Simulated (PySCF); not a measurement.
A side-by-side comparison of computed properties.

First species: C6H10N2.
SMILES: `[H]/N=C(\C#N)CCCC`

Second species: C7H8FN.
SMILES: `N#C[C@@]12CC[C@H](F)[C@@H]1C2`

Levels: PBE0/def2-SVPD for HOMO energy, LUMO energy, HOMO–LUMO gap and static isotropic polarisability; TDDFT PBE0/def2-SVPD for lowest singlet excitation; TDA PBE0/def2-SVPD for lowest triplet excitation (Tamm–Dancoff). Geometries: GFN2-xTB. Each species is one conformer at its optimised geometry, gas phase, non-relativistic unless stated. Electronic properties by PySCF.

The conformers computed, where there is a choice (atom-mapped SMILES and torsion angles):
- `[H]/[N:6]=[C:5](/[CH2:4][CH2:3][CH2:2][CH3:1])[C:7]#[N:8]`: C1–C2–C3–C4 179°, C2–C3–C4–C5 177°, C3–C4–C5–N6 118°

The conformers of `N#C[C@@]12CC[C@H](F)[C@@H]1C2` aren't listed.

Q: Which of the two has the higher LUMO energy, and by how much?

A: The second: 0.31 eV against -1.95 eV, a difference of 2.26 eV.

Q: Which has the higher T1 energy?

A: The second: 6.11 eV against 3.77 eV, a difference of 2.34 eV.

Q: Which has the higher S1 energy?

A: The second: 7.21 eV against 4.62 eV, a difference of 2.59 eV.

Q: Which has the higher HOMO energy?

A: The first: -8.44 eV against -8.52 eV, a difference of 0.08 eV.

Q: Which has the higher static isotropic polarisability?

A: The first: 83.8 au against 79.2 au, a difference of 4.6 au.

Q: Which has the higher HOMO–LUMO gap?

A: The second: 8.83 eV against 6.49 eV, a difference of 2.34 eV.

On the first: The vertical singlet–triplet gap S1 − T1 is 0.85 eV (TDDFT singlet less Tamm–Dancoff triplet; S1: HOMO→LUMO, weight 0.98; T1: HOMO→LUMO, weight 0.96). In wavenumbers S1 is 37200 cm⁻¹ (1 eV = 8065.54 cm⁻¹).

On the second: No computed singlet falls in the visible range (750 to 380 nm, 1.65 to 3.26 eV); S1 lies 3.95 eV above its blue end. The polarisability is 11.74 Å³ as a volume (1 au = 0.148185 Å³), or 1.20 au for each of the 66 electrons.

Of two timed runs behind this (TDDFT PBE0/def2-SVPD; inputs of 17 to 18 atoms), the shorter took 33 s of wall time and the longer 67 s, on one thread of AMD EPYC 7B13 or Arm Neoverse V1. The hosts were shared with other jobs.
